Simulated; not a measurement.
Program: an electronic-structure code.

The input (input.yaml):

```yaml
crystal:
  lattice:
    - [-2.29, -3.966396, 0.0]
    - [3.435, -1.983198, 0.0]
    - [0.0, 0.0, 7.17686]
  atoms:
    - { symbol: Be, position: [0.76223354, 0.5277353, 0.00706677] }
    - { symbol: Be, position: [0.51227705, 0.3489828, 0.25220778] }
    - { symbol: Be, position: [0.7818167, 0.44177101, 0.50794291] }
    - { symbol: Be, position: [0.51177409, 0.34928184, 0.76218923] }
    - { symbol: Be, position: [0.51020413, 0.03445199, 0.00679158] }
    - { symbol: Be, position: [0.25506056, 0.90512404, 0.25301183] }
    - { symbol: Be, position: [0.57398593, 0.04090249, 0.50606088] }
    - { symbol: Be, position: [0.25465375, 0.90533423, 0.76073071] }
    - { symbol: Be, position: [0.26639668, 0.54873867, 0.00740581] }
    - { symbol: Be, position: [0.01697065, 0.40605917, 0.25439783] }
    - { symbol: Be, position: [0.18908261, 0.2225412, 0.50810134] }
    - { symbol: Be, position: [0.01707794, 0.40629325, 0.76114496] }
    - { symbol: Be, position: [0.00777376, 0.04310324, 0.00692243] }
    - { symbol: Be, position: [0.74093228, 0.84328497, 0.25168273] }
    - { symbol: Be, position: [-0.02330277, -0.16454219, 0.50615909] }
    - { symbol: Be, position: [0.7414844, 0.8438812, 0.76147066] }
    - { symbol: Li, position: [0.37624238, 0.63110668, 0.50726236] }
basis:
  ecutwfc: 420.0
kpoints:
  mp_grid: { grid: [4, 4, 3] }
hamiltonian:
  xc: pbe
  dispersion: d3bj
scf:
  occupations: { method: gaussian, width: 0.1 }
  lower_state_search: "off"
  max_iter: 96
neb:
  images: 7
  f_tol: 0.03
  initial_path: linear
  max_iterations: 8
  final_atoms:
    - { symbol: Be, position: [0.76223354, 0.5277353, 0.00706677] }
    - { symbol: Be, position: [0.51227705, 0.3489828, 0.25220778] }
    - { symbol: Be, position: [0.7818167, 0.44177101, 0.50794291] }
    - { symbol: Be, position: [0.51177409, 0.34928184, 0.76218923] }
    - { symbol: Be, position: [0.51020413, 0.03445199, 0.00679158] }
    - { symbol: Be, position: [0.25506056, 0.90512404, 0.25301183] }
    - { symbol: Be, position: [0.57398593, 0.04090249, 0.50606088] }
    - { symbol: Be, position: [0.25465375, 0.90533423, 0.76073071] }
    - { symbol: Be, position: [0.26639668, 0.54873867, 0.00740581] }
    - { symbol: Be, position: [0.01697065, 0.40605917, 0.25439783] }
    - { symbol: Be, position: [0.18908261, 0.2225412, 0.50810134] }
    - { symbol: Be, position: [0.01707794, 0.40629325, 0.76114496] }
    - { symbol: Be, position: [0.00777376, 0.04310324, 0.00692243] }
    - { symbol: Be, position: [0.74093228, 0.84328497, 0.25168273] }
    - { symbol: Be, position: [-0.02330277, -0.16454219, 0.50615909] }
    - { symbol: Be, position: [0.7414844, 0.8438812, 0.76147066] }
    - { symbol: Li, position: [0.37624238, 0.63110668, 0.50726236] }
  order_check: true
```

Run as:

```bash
$ dft run input.yaml --threads 1 --pin off --max-ram 3072MiB --backend cpu --events-out ev --progress --plain --runs-dir out
```

**Question.** Does this input run?

**Answer.** The program refused the input.

```
Error: invalid value for `neb.final_atoms`: is identical to crystal.atoms — the two endpoints must differ for a path to exist
```

Cost: the PBE-D3(BJ) path search behind this (17 atoms in its input) lasted 0.04 s of wall time on one thread of Arm Neoverse V1. The host was shared with other jobs. The program was a development build.
